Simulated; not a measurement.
Born–Oppenheimer molecular dynamics of H12O4Si5 (21 atoms, charge 0, multiplicity 1). It starts from a relaxed structure.

Theory: RHF/STO-3G.

| Quantity | Value |
| --- | --- |
| ensemble | NVE (Milne-controlled integrator) |
| time step | 0.25 fs |
| steps asked | 100 |
| starting velocities drawn for | 1500 K |
| masses | H 2.014 u |
| seed | 582007 |

Frames 2.5 fs apart, positions in Å, forces in eV/Å.

Velocities at 0 fs (Å/ps):

```
Si -9.39 -0.12 -5.09
O -13.49 6.71 1.92
Si 8.87 -2.83 -10.56
H -5.03 -13.46 -11.12
H 20.07 88.38 54.52
H -35.63 -21.34 11.14
O -6.25 -9.75 7.55
Si 2.22 -7.62 -0.40
H 2.59 8.16 -2.44
H -37.93 -33.14 14.77
H 0.20 2.92 26.67
O 0.91 -6.64 9.13
Si -1.36 10.69 1.21
H -30.41 5.70 -7.67
H -6.38 5.12 0.60
H -11.93 4.68 -2.40
O 13.70 11.59 1.69
Si 7.43 -4.18 -4.32
H 23.45 -15.89 13.82
H 7.55 10.71 -15.75
H 5.84 -0.42 23.96
```

```xyz
21
Properties=species:S:1:pos:R:3:forces:R:3 time_fs=0 energy_less_start_eV=0.000 T=1500
Si -0.635 -0.517 0.177 0.00 0.00 0.00
O -0.540 -0.847 1.760 0.00 0.00 0.00
Si -0.879 0.120 3.052 0.00 0.00 0.00
H -2.280 0.346 3.170 0.00 0.00 0.00
H -0.417 -0.540 4.225 0.00 0.00 0.00
H -0.221 1.380 2.941 0.00 0.00 0.00
O 0.799 -0.094 -0.434 0.00 0.00 0.00
Si 2.178 -0.961 -0.669 0.00 0.00 0.00
H 1.944 -2.092 -1.503 0.00 0.00 0.00
H 3.137 -0.114 -1.290 0.00 0.00 0.00
H 2.702 -1.427 0.573 0.00 0.00 0.00
O -1.653 0.725 -0.011 0.00 0.00 0.00
Si -2.218 1.456 -1.375 0.00 0.00 0.00
H -3.281 0.696 -1.943 0.00 0.00 0.00
H -2.707 2.745 -1.020 0.00 0.00 0.00
H -1.194 1.598 -2.356 0.00 0.00 0.00
O -1.169 -1.844 -0.581 0.00 0.00 0.00
Si -1.781 -3.239 0.050 0.00 0.00 0.00
H -0.773 -3.976 0.735 0.00 0.00 0.00
H -2.846 -2.973 0.959 0.00 0.00 0.00
H -2.278 -4.026 -1.026 0.00 0.00 0.00
21
Properties=species:S:1:pos:R:3:forces:R:3 time_fs=2.5 energy_less_start_eV=0.841 T=1158
Si -0.658 -0.517 0.165 1.49 0.32 1.71
O -0.573 -0.831 1.764 0.70 -1.13 -1.44
Si -0.857 0.113 3.027 -2.11 -0.68 3.31
H -2.289 0.311 3.143 0.66 -0.16 0.05
H -0.369 -0.321 4.353 -0.44 -0.44 -1.63
H -0.304 1.339 2.965 1.14 2.44 -0.73
O 0.784 -0.119 -0.415 0.86 0.01 -0.29
Si 2.183 -0.981 -0.668 -2.73 -1.36 3.16
H 1.950 -2.076 -1.511 -0.09 -0.72 -0.28
H 3.056 -0.185 -1.261 2.50 2.23 -1.56
H 2.701 -1.418 0.633 -0.29 0.17 -1.13
O -1.651 0.709 0.011 -1.26 1.67 -1.42
Si -2.222 1.482 -1.371 -1.25 -1.59 0.46
H -3.350 0.715 -1.958 1.27 0.72 0.67
H -2.723 2.759 -1.018 0.07 0.21 0.13
H -1.222 1.610 -2.363 0.31 0.04 -0.15
O -1.135 -1.817 -0.577 -1.21 -2.87 -0.54
Si -1.762 -3.249 0.039 1.97 1.10 1.44
H -0.720 -4.011 0.765 -1.04 0.82 -0.75
H -2.828 -2.946 0.921 -0.15 -0.01 0.26
H -2.266 -4.032 -0.973 -0.41 -0.77 -1.28
21
Properties=species:S:1:pos:R:3:forces:R:3 time_fs=5 energy_less_start_eV=1.701 T=808
Si -0.678 -0.516 0.156 2.57 0.73 2.83
O -0.604 -0.819 1.762 1.31 -2.11 -2.52
Si -0.840 0.104 3.008 -2.40 1.20 5.67
H -2.280 0.272 3.117 0.70 -0.20 0.21
H -0.334 -0.117 4.435 -0.68 -1.24 -2.63
H -0.356 1.365 2.968 1.01 2.37 -1.26
O 0.772 -0.143 -0.398 1.47 0.11 -0.49
Si 2.182 -1.003 -0.662 -2.96 -0.74 3.27
H 1.954 -2.079 -1.526 -0.09 -0.87 -0.20
H 3.042 -0.196 -1.275 2.32 2.09 -1.39
H 2.692 -1.405 0.662 -0.25 0.05 -1.37
O -1.654 0.700 0.028 -2.12 2.85 -2.34
Si -2.228 1.505 -1.367 -1.45 -2.07 0.89
H -3.383 0.754 -1.955 1.56 0.77 0.80
H -2.736 2.778 -1.012 0.19 0.22 0.19
H -1.242 1.623 -2.373 0.35 0.04 -0.07
O -1.106 -1.801 -0.575 -2.04 -4.98 -1.12
Si -1.738 -3.256 0.032 2.13 1.58 1.43
H -0.697 -4.023 0.775 -1.20 0.99 -0.89
H -2.813 -2.920 0.890 -0.10 -0.07 0.34
H -2.265 -4.058 -0.955 -0.31 -0.71 -1.36
21
Properties=species:S:1:pos:R:3:forces:R:3 time_fs=7.5 energy_less_start_eV=1.770 T=779
Si -0.693 -0.514 0.154 2.76 0.84 2.84
O -0.629 -0.815 1.752 1.66 -2.52 -2.41
Si -0.828 0.099 3.002 -1.42 4.66 5.62
H -2.251 0.228 3.097 0.10 -0.11 0.47
H -0.318 0.051 4.440 -0.51 -2.02 -2.43
H -0.380 1.456 2.934 0.08 -0.09 -1.41
O 0.766 -0.167 -0.382 1.71 0.28 -0.59
Si 2.175 -1.026 -0.649 -1.07 1.47 0.29
H 1.955 -2.107 -1.546 0.01 -0.39 0.32
H 3.091 -0.151 -1.325 -0.11 -0.19 0.38
H 2.676 -1.392 0.652 0.10 -0.30 -0.63
O -1.665 0.701 0.036 -2.26 3.10 -2.68
Si -2.237 1.524 -1.361 -0.51 -1.39 1.23
H -3.372 0.814 -1.929 0.76 0.17 0.38
H -2.744 2.804 -1.000 0.33 0.04 0.16
H -1.251 1.637 -2.386 0.12 0.01 0.23
O -1.085 -1.802 -0.577 -2.18 -5.38 -1.36
Si -1.711 -3.261 0.027 0.39 1.35 0.00
H -0.707 -4.007 0.759 -0.45 0.47 -0.36
H -2.802 -2.896 0.869 0.13 -0.21 0.24
H -2.271 -4.103 -0.975 0.34 0.21 -0.30
21
Properties=species:S:1:pos:R:3:forces:R:3 time_fs=10 energy_less_start_eV=2.004 T=684
Si -0.701 -0.511 0.157 2.08 0.49 1.60
O -0.649 -0.821 1.732 1.74 -2.18 -0.77
Si -0.819 0.103 3.007 -0.80 6.27 2.74
H -2.220 0.180 3.092 -0.68 0.03 0.71
H -0.316 0.159 4.376 0.16 -2.36 -0.92
H -0.400 1.546 2.858 -0.49 -1.98 -1.11
O 0.766 -0.190 -0.368 1.54 0.51 -0.61
Si 2.166 -1.047 -0.635 0.07 2.64 -2.58
H 1.956 -2.147 -1.556 0.09 0.21 0.84
H 3.140 -0.108 -1.366 -1.63 -1.64 1.50
H 2.663 -1.387 0.625 0.58 -0.68 0.58
O -1.685 0.714 0.034 -1.64 2.35 -2.42
Si -2.248 1.540 -1.352 1.10 -0.03 1.54
H -3.341 0.878 -1.893 -0.82 -0.82 -0.42
H -2.741 2.831 -0.984 0.42 -0.16 0.10
H -1.258 1.651 -2.391 -0.12 -0.03 0.51
O -1.071 -1.824 -0.584 -1.65 -3.84 -1.19
Si -1.683 -3.263 0.023 -1.97 1.08 -1.48
H -0.729 -3.978 0.734 0.83 -0.49 0.60
H -2.787 -2.878 0.856 0.32 -0.37 0.13
H -2.268 -4.142 -1.004 0.88 0.99 0.65
21
Properties=species:S:1:pos:R:3:forces:R:3 time_fs=12.5 energy_less_start_eV=1.999 T=686
Si -0.706 -0.506 0.163 1.03 -0.03 -0.36
O -0.662 -0.834 1.711 1.58 -1.41 1.65
Si -0.812 0.120 3.017 -1.51 5.50 -1.87
H -2.208 0.133 3.107 -0.87 0.14 0.86
H -0.307 0.199 4.288 1.27 -2.14 1.60
H -0.434 1.580 2.751 -0.59 -2.47 -0.52
O 0.771 -0.210 -0.357 0.98 0.81 -0.54
Si 2.157 -1.062 -0.627 0.57 2.48 -3.31
H 1.960 -2.181 -1.543 0.08 0.46 0.95
H 3.143 -0.111 -1.365 -1.87 -1.85 1.62
H 2.667 -1.402 0.613 0.72 -0.76 1.01
O -1.710 0.735 0.023 -0.45 0.89 -1.59
Si -2.256 1.555 -1.341 1.73 0.86 1.28
H -3.332 0.918 -1.868 -1.70 -1.28 -0.87
H -2.727 2.854 -0.964 0.39 -0.18 0.07
H -1.267 1.665 -2.382 -0.15 -0.03 0.51
O -1.064 -1.859 -0.596 -0.72 -1.02 -0.89
Si -1.658 -3.262 0.015 -3.07 0.38 -1.60
H -0.728 -3.962 0.725 1.41 -0.97 1.06
H -2.762 -2.871 0.846 0.27 -0.45 0.13
H -2.239 -4.153 -1.016 0.91 1.08 0.82
21
Properties=species:S:1:pos:R:3:forces:R:3 time_fs=15 energy_less_start_eV=1.386 T=936
Si -0.708 -0.501 0.169 0.11 -0.50 -2.12
O -0.669 -0.852 1.695 1.26 -0.61 3.57
Si -0.808 0.149 3.024 -2.77 3.08 -4.49
H -2.220 0.090 3.148 -0.23 0.26 0.83
H -0.263 0.174 4.243 1.85 -1.65 2.57
H -0.485 1.543 2.627 -0.30 -1.54 0.02
O 0.780 -0.228 -0.347 0.16 1.16 -0.40
Si 2.149 -1.071 -0.625 0.65 1.11 -1.37
H 1.966 -2.202 -1.502 -0.04 0.22 0.55
H 3.093 -0.167 -1.317 -0.88 -0.89 0.79
H 2.691 -1.438 0.628 0.27 -0.40 0.19
O -1.737 0.759 0.006 0.93 -0.84 -0.32
Si -2.261 1.573 -1.326 0.23 0.57 0.01
H -3.370 0.924 -1.867 -0.72 -0.57 -0.41
H -2.701 2.872 -0.943 0.23 0.00 0.08
H -1.280 1.678 -2.358 0.08 -0.01 0.21
O -1.059 -1.899 -0.611 0.25 2.03 -0.74
Si -1.640 -3.261 0.005 -2.05 -1.05 0.22
H -0.689 -3.973 0.745 0.54 -0.36 0.40
H -2.730 -2.877 0.841 -0.02 -0.42 0.25
H -2.184 -4.134 -1.006 0.43 0.41 0.18
21
Properties=species:S:1:pos:R:3:forces:R:3 time_fs=17.5 energy_less_start_eV=1.263 T=986
Si -0.709 -0.497 0.171 -0.45 -0.90 -2.84
O -0.672 -0.873 1.692 0.84 0.08 4.12
Si -0.810 0.184 3.022 -2.73 -0.59 -2.56
H -2.238 0.055 3.214 0.60 0.47 0.64
H -0.167 0.101 4.266 0.78 -0.92 0.19
H -0.543 1.464 2.503 0.23 0.62 0.08
O 0.790 -0.242 -0.340 -0.64 1.49 -0.24
Si 2.142 -1.079 -0.626 -0.39 -1.29 1.96
H 1.971 -2.218 -1.445 -0.20 -0.32 -0.12
H 3.020 -0.247 -1.248 1.41 1.27 -0.98
H 2.722 -1.486 0.648 -0.31 0.09 -0.83
O -1.760 0.780 -0.011 2.10 -2.37 1.04
Si -2.265 1.591 -1.312 -1.79 0.00 -1.50
H -3.428 0.913 -1.877 0.77 0.44 0.30
H -2.668 2.890 -0.918 0.03 0.23 0.10
H -1.290 1.690 -2.329 0.36 0.02 -0.19
O -1.053 -1.930 -0.629 0.93 4.32 -0.69
Si -1.627 -3.262 -0.005 -0.27 -2.08 2.65
H -0.634 -3.994 0.777 -0.63 0.47 -0.53
H -2.699 -2.896 0.843 -0.34 -0.33 0.34
H -2.118 -4.103 -0.991 -0.32 -0.70 -0.95
21
Properties=species:S:1:pos:R:3:forces:R:3 time_fs=20 energy_less_start_eV=1.826 T=757
Si -0.712 -0.496 0.166 -0.67 -1.24 -2.32
O -0.671 -0.894 1.705 0.41 0.62 3.32
Si -0.817 0.218 3.015 -1.57 -3.76 0.18
H -2.240 0.034 3.298 0.98 0.68 0.37
H -0.049 0.001 4.295 -0.71 0.14 -2.22
H -0.596 1.402 2.380 0.54 2.27 -0.09
O 0.797 -0.249 -0.333 -1.15 1.73 -0.11
Si 2.134 -1.089 -0.623 -1.03 -2.77 3.69
H 1.970 -2.243 -1.392 -0.32 -0.65 -0.62
H 2.988 -0.290 -1.207 2.83 2.57 -2.06
H 2.745 -1.532 0.645 -0.60 0.41 -1.09
O -1.776 0.793 -0.025 2.76 -3.32 1.95
Si -2.273 1.609 -1.300 -2.58 -0.07 -2.39
H -3.464 0.914 -1.880 1.42 0.96 0.62
H -2.635 2.914 -0.891 -0.11 0.26 0.07
H -1.291 1.703 -2.305 0.39 0.03 -0.37
O -1.044 -1.946 -0.649 1.02 5.13 -0.48
Si -1.613 -3.267 -0.010 0.62 -2.34 3.60
H -0.597 -4.002 0.793 -1.11 0.80 -0.95
H -2.678 -2.925 0.854 -0.45 -0.27 0.26
H -2.060 -4.092 -1.003 -0.66 -1.20 -1.36
21
Properties=species:S:1:pos:R:3:forces:R:3 time_fs=22.5 energy_less_start_eV=1.592 T=852
Si -0.716 -0.497 0.157 -0.62 -1.44 -0.96
O -0.669 -0.912 1.730 -0.01 1.02 1.76
Si -0.828 0.244 3.007 0.02 -4.08 0.48
H -2.213 0.034 3.394 0.73 0.78 0.16
H 0.050 -0.095 4.262 -1.50 1.03 -2.92
H -0.634 1.402 2.257 0.36 1.58 0.68
O 0.801 -0.251 -0.327 -1.22 1.80 -0.04
Si 2.125 -1.105 -0.613 0.82 -1.36 1.78
H 1.959 -2.285 -1.356 -0.35 -0.31 -0.63
H 3.031 -0.265 -1.222 0.95 0.80 -0.88
H 2.751 -1.566 0.612 -0.44 0.39 -0.43
O -1.781 0.793 -0.033 2.72 -3.40 2.02
Si -2.286 1.628 -1.294 -1.67 0.30 -2.24
H -3.462 0.942 -1.865 0.99 0.84 0.41
H -2.604 2.945 -0.862 -0.18 0.01 -0.03
H -1.280 1.717 -2.291 0.08 0.02 -0.22
O -1.032 -1.943 -0.672 0.51 4.31 -0.01
Si -1.599 -3.277 -0.007 0.18 -2.10 2.12
H -0.590 -3.987 0.784 -0.71 0.52 -0.66
H -2.669 -2.961 0.874 -0.29 -0.24 -0.01
H -2.019 -4.114 -1.052 -0.34 -0.49 -0.37
```

Of the whole run (25 fs, mean temperature of the second half 869 K): The conserved energy stayed within 0.0019 meV per atom of its start (net change -0.0016 meV per atom), so the integration is sound. A run of 0.025 ps of so small a system gives no equilibrium averages. Limits of this set-up: minimal basis.

The run took 7.3 min on 1 thread of Intel(R) Xeon(R) Platinum 8488C (Sapphire Rapids), with other jobs on the host, peak memory 0.24 GiB.
